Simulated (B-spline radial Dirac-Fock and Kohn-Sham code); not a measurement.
# Neutral nobelium: differential elastic cross section for electrons at 124 eV

These are calculated numbers from an atomic code on a B-spline grid; the model is relativistic (Dirac) partial waves in the static field of the Dirac-Fock atom with Furness-McCarthy exchange, without polarisation or absorption potentials. Below a few hundred eV the neglected polarisation potential matters, most of all at small angles.

```
θ (°)  dσ/dΩ (Å²/sr)  Sherman function
    0           40.0             0.000
   10           17.7             0.009
   20           2.53             0.012
   30         0.0860            -0.492
   40          0.303            -0.031
   50          0.414             0.094
   60          0.149             0.290
   70         0.0161             0.361
   80          0.140            -0.266
   90          0.210            -0.274
  100          0.117            -0.412
  110          0.106            -0.169
  120          0.273             0.061
  130          0.335             0.106
  140          0.126             0.204
  150         0.0243            -0.220
  160          0.508            -0.063
  170           1.38            -0.021
  180           1.82             0.000
```

**Question.** What integrated cross sections go with this distribution?

**Answer.** The total elastic cross section is 7.54 Å², the first transport cross section 3.00 Å² and the second, weighted with (3/2) sin²θ, 2.49 Å². The mean deflection is ⟨1 − cos θ⟩ = 0.398, and 20 % of the collisions scatter beyond 90°.

On this grid of angles the cross section has minima near 30°, 70°, 110°, 150°, from interference among the few low partial waves with large phase shifts.

Phase shifts modulo π (rad) for κ = −1 to −5: -0.017, 0.418, 0.699, 0.353, 1.490.
